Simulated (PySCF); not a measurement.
The aim was a calculation of I2Sn, charge +1, doublet (typed; the unrestricted solution is spin-contaminated), geometry from GFN2-xTB (such geometries of metal compounds can be far from the true shape) (a state made from the parent by changing its charge; the spin is typed, not shown lowest) (core potentials on I, Sn) with PySCF with HF/def2-SVP.

Here is a job for PySCF.
```python
from pyscf import gto, scf

mol = gto.Mole()
mol.atom = '''
    Sn   -0.00242820   -0.00227352    1.36744649
    I     0.99109659   -1.68231466   -0.64606286
    I    -0.98880584    1.68445949   -0.64398100
'''
mol.basis = 'def2-svp'
mol.charge = 1
mol.spin = 1
mol.verbose = 4
mol.build()

mf = scf.UHF(mol)
mf.kernel()
mf.analyze()
```

Output, abridged:

```
PySCF version 2.14.0

[INPUT] verbose = 4
[INPUT] num. atoms = 3
[INPUT] num. electrons = 155
[INPUT] charge = 1
[INPUT] spin (= nelec alpha-beta = 2S) = 1
[INPUT] symmetry False subgroup None
[INPUT] Mole.unit = angstrom
[INPUT] Symbol           X                Y                Z      unit          X                Y                Z       unit  Magmom
[...]
nuclear repulsion = 1380.71517045862
number of shells = 30
number of NR pGTOs = 183
number of NR cGTOs = 78
basis = def2-svp
ecp = {}

WARN: ECP not specified. The basis set def2-svp include an ECP. Recommended ECP: def2-SVP.

******** <class 'pyscf.scf.uhf.UHF'> ********
method = UHF
initial guess = minao
damping factor = 0
level_shift factor = 0
DIIS = <class 'pyscf.scf.diis.CDIIS'>
diis_start_cycle = 1
diis_space = 8
diis_damp = 0
SCF conv_tol = 1e-09
SCF conv_tol_grad = None
SCF max_cycles = 50
direct_scf = True
direct_scf_tol = 1e-13
number electrons alpha = 78  beta = 77
Set gradient conv threshold to 3.16228e-05
init E= -4605.66468930597
cycle= 1 E= -5630.60461573938  delta_E= -1.02e+03  |g|= 0.354  |ddm|= 90.7
cycle= 2 E= -5630.63153147001  delta_E= -0.0269  |g|= 0.0205  |ddm|= 3.59
cycle= 3 E= -5630.632129138  delta_E= -0.000598  |g|= 0.0036  |ddm|= 0.845
cycle= 4 E= -5630.63215487686  delta_E= -2.57e-05  |g|= 0.000397  |ddm|= 0.243
cycle= 5 E= -5630.63215530162  delta_E= -4.25e-07  |g|= 2.48e-05  |ddm|= 0.0342
cycle= 6 E= -5630.63215530327  delta_E= -1.65e-09  |g|= 3.43e-07  |ddm|= 0.00207
cycle= 7 E= -5630.63215530326  delta_E= 9.09e-12  |g|= 2.71e-08  |ddm|= 1.34e-05
Extra cycle  E= -5630.63215530326  delta_E= 9.09e-13  |g|= 4.24e-09  |ddm|= 3.38e-07
converged SCF energy = -5630.63215530326  <S^2> = 0.75  2S+1 = 2
**** SCF Summaries ****
Total Energy =                       -5630.632155303259424
Nuclear Repulsion Energy =            1380.715170458620378
One-electron Energy =               -10516.743527418540907
Two-electron Energy =                 3505.396201656661106
Two-electron Coulomb Energy =         3629.487076790549509
DFT Exchange-Correlation Energy =     -124.090875133888403
**** MO energy ****
                             alpha | beta                alpha | beta
[...]
To work with the spin densities directly, `use mulliken_meta_spin()` only printing them here.

WARN: Weak orthogonality for localized orbitals 2.1021584669786854e-08

 ** Mulliken spin pop alpha/beta on meta-lowdin orthogonal AOs **
 ** Mulliken Spin Density (per AO)  **
spin_pop of  0 Sn 1s        0.11774
[...]
spin_pop of  1 I 4s        0.00005
spin_pop of  1 I 2px       0.00000
spin_pop of  1 I 2py       0.00001
spin_pop of  1 I 2pz       0.00013
spin_pop of  1 I 3px       0.00002
spin_pop of  1 I 3py       0.00006
spin_pop of  1 I 3pz       0.00011
spin_pop of  1 I 4px       0.00001
spin_pop of  1 I 4py       0.00003
spin_pop of  1 I 4pz       0.00002
spin_pop of  1 I 5px       0.00272
spin_pop of  1 I 5py       0.00791
spin_pop of  1 I 5pz       0.00175
spin_pop of  1 I 3dxy      0.00058
spin_pop of  1 I 3dyz      0.00118
spin_pop of  1 I 3dz^2     0.00034
spin_pop of  1 I 3dxz      0.00041
spin_pop of  1 I 3dx2-y2    0.00018
spin_pop of  1 I 4dxy      0.00034
spin_pop of  1 I 4dyz      0.00052
spin_pop of  1 I 4dz^2     0.00009
spin_pop of  1 I 4dxz      0.00018
spin_pop of  1 I 4dx2-y2    0.00010
spin_pop of  2 I 1s        0.01355
spin_pop of  2 I 2s        0.00478
spin_pop of  2 I 3s        0.00082
spin_pop of  2 I 4s        0.00005
spin_pop of  2 I 2px       0.00000
spin_pop of  2 I 2py       0.00001
spin_pop of  2 I 2pz       0.00013
spin_pop of  2 I 3px       0.00002
spin_pop of  2 I 3py       0.00006
spin_pop of  2 I 3pz       0.00011
spin_pop of  2 I 4px       0.00001
spin_pop of  2 I 4py       0.00003
spin_pop of  2 I 4pz       0.00002
spin_pop of  2 I 5px       0.00274
spin_pop of  2 I 5py       0.00789
spin_pop of  2 I 5pz       0.00176
spin_pop of  2 I 3dxy      0.00058
spin_pop of  2 I 3dyz      0.00118
spin_pop of  2 I 3dz^2     0.00034
spin_pop of  2 I 3dxz      0.00041
spin_pop of  2 I 3dx2-y2    0.00018
spin_pop of  2 I 4dxy      0.00034
spin_pop of  2 I 4dyz      0.00052
spin_pop of  2 I 4dz^2     0.00009
spin_pop of  2 I 4dxz      0.00018
spin_pop of  2 I 4dx2-y2    0.00011
 ** Mulliken Spin Density (per atom)  **
spin density of  0 Sn =      0.92819
spin density of  1 I =      0.03590
spin density of  2 I =      0.03590

WARN: Weak orthogonality for localized orbitals 2.1021584669786854e-08

 ** Mulliken pop alpha/beta on meta-lowdin orthogonal AOs **
 ** Mulliken pop       alpha | beta **
In total            78.00000 | 77.00000
 ** Mulliken atomic charges   ( Nelec_alpha | Nelec_beta ) **
charge of  0Sn =     -1.07181  (    26.00000     25.07181 )
charge of  1I =      1.03590  (    26.00000     25.96410 )
charge of  2I =      1.03590  (    26.00000     25.96410 )

WARN: System has nonzero charge 1; the dipole moment is origin-dependent.
Location of origin: [0. 0. 0.]

Dipole moment(X, Y, Z, Debye):  0.03249,  0.03042, -18.29429
```

Task: What went wrong, and how is it mended?

Result: The core potential that belongs to the basis was left out. The run ends without an error, but with the wrong result: -5630.63216 Eh against -806.44292 Eh for the correct input (-4824.19 Eh). Signs: nuclear repulsion 1380.72 Eh in place of 292.25 Eh; electrons (alpha, beta) 78, 77 in place of 36, 35; <S^2> 0.75 in place of 0.86. Mend: add ecp for I, Sn.
```diff
 mol.basis = 'def2-svp'
+mol.ecp = {'I': 'def2-svp', 'Sn': 'def2-svp'}
 mol.charge = 1
```
